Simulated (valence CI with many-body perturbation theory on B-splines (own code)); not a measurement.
## E1 line list for Pa LXXVIII

Calculated by configuration interaction combined with many-body perturbation theory (CI+MBPT): four valence electrons over a frozen Dirac-Fock core [Ne], a basis of 11 s, 11 p, 10 d, 8 f, 5 g, 2 h functions for each j, with the one-electron correlation potential Σ1 (screened to all orders), the two-electron term Σ2, the three-electron term Σ3, Breit, model QED; selected single and double excitations, second order for the rest, scaled by the run's own slope (own B-spline code, finite nucleus).

No measured spectrum was set against this ion. As an estimate, large intervals hold to a few tenths of a per cent, small ones and those within an open d or f shell to about a per cent. Among the levels kept, up to 600 cm⁻¹ of a level comes from second order outside the variational space, and about a tenth of that is noise between levels of different J, which matters for small intervals.

Lines 51 to 100 of 553 in falling wavelength, among levels below 31573 × 10³ cm⁻¹, chosen from the strongest by gf and those to the six lowest levels. Wavelengths and rates use the calculated energies. Electric multipoles are in the length gauge with retardation, E1 and E2 with the static RPA response of the core. Weak lines are less certain than strong ones. Lines between different terms over intervals too small for the method are left out, as are lines whose strength nearly cancels. The highest levels of a list are the least certain.

Levels are named by their leading jj configuration (3d3/2^4 stands for four electrons in 3d with j = 3/2), which in mixed levels can hold well under half, so a name can repeat and another be missing. Letters in brackets count levels of one name in rising energy.

```tsv
λ vac (Å)	Upper	Lower	A (s⁻¹)	S (a.u.)
45.76	(3s 3p1/2^2 3d3/2) J=2	(3s 3p1/2^2 3p3/2) J=1	1.71e+10	4.05e-03
45.64	(3s 3p1/2^2 3p3/2) J=1	(3s^2 3p1/2 3p3/2) J=1	2.82e+10	3.97e-03
45.52	(3p1/2^2 3d3/2 3d5/2) J=4	(3s 3p1/2 3d3/2 3d5/2) J=4 [b]	5.01e+10	2.10e-02
45.44	(3s 3p1/2 3p3/2 3d5/2) J=4 [c]	(3s^2 3p3/2 3d5/2) J=4	3.27e+10	1.36e-02
45.25	(3s 3p1/2 3p3/2 3d3/2) J=2 [d]	(3s^2 3p3/2 3d3/2) J=3	5.49e+10	1.26e-02
45.20	(3s 3p1/2 3d3/2^2) J=2 [a]	(3s 3p1/2 3p3/2 3d3/2) J=3 [a]	5.15e+10	1.17e-02
45.13	(3s^2 3p1/2 3d3/2) J=2	(3s^2 3p1/2 3p3/2) J=2	1.91e+10	4.34e-03
45.13	(3p1/2^2 3d5/2^2) J=4	(3s 3p1/2 3d5/2^2) J=5	1.19e+11	4.86e-02
45.09	(3s 3p1/2 3d3/2 3d5/2) J=5	(3s 3p1/2 3p3/2 3d5/2) J=4 [c]	2.10e+10	1.04e-02
45.01	(3p1/2 3p3/2^2 3d3/2) J=2 [b]	(3s 3p3/2^2 3d3/2) J=3 [a]	7.17e+10	1.61e-02
44.89	(3p1/2^2 3d3/2 3d5/2) J=4	(3s 3p1/2 3d3/2 3d5/2) J=5	1.21e+11	4.85e-02
44.83	(3s 3p1/2 3d3/2 3d5/2) J=2 [b]	(3s 3p1/2 3p3/2 3d5/2) J=3 [b]	7.93e+10	1.76e-02
44.79	(3p1/2 3p3/2^2 3d3/2) J=3 [b]	(3s 3p3/2^2 3d3/2) J=4	9.91e+10	3.08e-02
44.77	(3p1/2^2 3d3/2 3d5/2) J=3	(3s 3p1/2 3d3/2 3d5/2) J=2 [b]	4.27e+10	1.32e-02
44.68	(3p1/2^2 3d3/2^2) J=2	(3s 3p1/2 3d3/2^2) J=2 [b]	7.87e+10	1.73e-02
44.64	(3p1/2^2 3p3/2 3d5/2) J=4	(3s 3p1/2 3p3/2 3d5/2) J=5	8.87e+10	3.51e-02
44.55	(3p1/2^2 3d3/2^2) J=2	(3p1/2^2 3p3/2 3d3/2) J=3	1.04e+11	2.26e-02
44.44	(3p1/2^2 3p3/2^2) J=2	(3s 3p1/2 3p3/2^2) J=3	1.20e+11	2.59e-02
44.35	(3p1/2^2 3d3/2 3d5/2) J=2	(3p1/2^2 3p3/2 3d5/2) J=3	8.25e+10	1.78e-02
44.31	(3p1/2^2 3p3/2 3d3/2) J=3	(3s 3p1/2 3p3/2 3d3/2) J=4	1.17e+11	3.52e-02
44.09	(3p1/2^2 3d3/2 3d5/2) J=3	(3s 3p1/2 3d3/2 3d5/2) J=4 [a]	1.13e+11	3.34e-02
43.75	(3p1/2^2 3p3/2 3d5/2) J=3	(3s 3p1/2 3p3/2 3d5/2) J=4 [b]	5.93e+10	1.72e-02
43.34	(3s^2 3p1/2 3d3/2) J=2	(3s^2 3p1/2 3p3/2) J=1	2.08e+08	4.17e-05
43.02	(3p1/2^2 3p3/2 3d3/2) J=1	(3p1/2^2 3p3/2^2) J=2	1.24e+11	1.46e-02
42.43	(3s 3p1/2^2 3d3/2) J=1	(3s 3p1/2^2 3p3/2) J=2	1.07e+10	1.21e-03
41.95	(3s 3p1/2 3d3/2 3d5/2) J=4 [a]	(3s 3p1/2 3p3/2 3d5/2) J=5	3.31e+10	1.08e-02
41.94	(3s 3p1/2 3d3/2 3d5/2) J=4 [b]	(3s 3p1/2 3p3/2 3d5/2) J=4 [b]	3.43e+10	1.12e-02
41.02	(3s 3p1/2^2 3d3/2) J=2	(3s 3p1/2^2 3p3/2) J=2	1.62e+10	2.76e-03
40.32	(3p1/2^2 3p3/2 3d5/2) J=4	(3s 3p1/2 3p3/2 3d5/2) J=4 [a]	5.52e+10	1.61e-02
38.88	(3p1/2^2 3d3/2 3d5/2) J=4	(3p1/2^2 3p3/2 3d5/2) J=4	3.81e+10	9.94e-03
36.58	(3s^2 3p1/2 3d3/2) J=1	(3s^2 3p1/2 3p3/2) J=2	1.55e+10	1.12e-03
35.40	(3s^2 3p1/2 3d3/2) J=1	(3s^2 3p1/2 3p3/2) J=1	2.64e+09	1.74e-04
27.84	(3s 3p1/2 3d5/2^2) J=4 [b]	(3s^2 3d3/2 3d5/2) J=3	1.07e+11	1.02e-02
27.23	(3s 3p1/2 3d3/2 3d5/2) J=3 [d]	(3s^2 3d3/2^2) J=2	1.48e+11	1.03e-02
26.84	(3p1/2^2 3d5/2^2) J=4	(3s 3p1/2 3d3/2 3d5/2) J=3 [c]	7.19e+10	6.17e-03
25.94	(3s 3p1/2^2 3d5/2) J=3	(3s^2 3p1/2 3d3/2) J=2	6.08e+09	3.67e-04
25.61	(3s 3p1/2 3d5/2^2) J=3 [b]	(3s 3p1/2 3p3/2 3d5/2) J=2 [d]	5.30e+11	3.07e-02
25.43	(3s 3p1/2 3d3/2 3d5/2) J=3 [b]	(3s 3p1/2 3p3/2 3d3/2) J=3 [c]	1.51e+11	8.58e-03
25.29	(3s 3p1/2 3d5/2^2) J=2 [b]	(3s 3p1/2 3p3/2 3d5/2) J=2 [d]	1.59e+11	6.34e-03
25.25	(3s 3p1/2 3d5/2^2) J=3 [a]	(3s 3p1/2 3p3/2 3d5/2) J=2 [c]	1.84e+11	1.02e-02
25.16	(3s 3p1/2 3d3/2 3d5/2) J=4 [b]	(3s 3p1/2 3p3/2 3d3/2) J=3 [c]	3.67e+11	2.59e-02
25.12	(3s 3p1/2 3d5/2^2) J=5	(3s 3p1/2 3p3/2 3d5/2) J=4 [c]	3.67e+11	3.16e-02
25.11	(3s 3p1/2 3d5/2^2) J=4 [b]	(3s 3p1/2 3p3/2 3d5/2) J=3 [d]	6.85e+11	4.82e-02
25.08	(3s 3p1/2 3d5/2^2) J=4 [a]	(3s 3p1/2 3p3/2 3d5/2) J=3 [b]	1.48e+11	1.04e-02
25.02	(3s 3p1/2 3d3/2 3d5/2) J=2 [c]	(3s 3p1/2 3p3/2 3d3/2) J=1 [c]	1.74e+11	6.72e-03
24.99	(3s 3p1/2 3p3/2 3d5/2) J=2 [b]	(3s 3p1/2 3p3/2^2) J=2 [b]	2.24e+11	8.63e-03
24.93	(3s 3p1/2 3d5/2^2) J=3 [b]	(3s 3p1/2 3p3/2 3d5/2) J=3 [d]	2.55e+11	1.36e-02
24.91	(3s 3p1/2 3d5/2^2) J=3 [b]	(3s 3p1/2 3p3/2 3d5/2) J=2 [c]	4.28e+11	2.29e-02
24.84	(3s^2 3d5/2^2) J=2	(3s^2 3p3/2 3d5/2) J=1	4.62e+11	1.75e-02
24.82	(3p1/2^2 3d5/2^2) J=2	(3p1/2^2 3p3/2 3d5/2) J=1	2.70e+11	1.02e-02
```

Cost: the calculation behind this took 66 s of wall time on one thread of AMD EPYC 9R45 (Zen 5). The host was shared, so the time is rough.
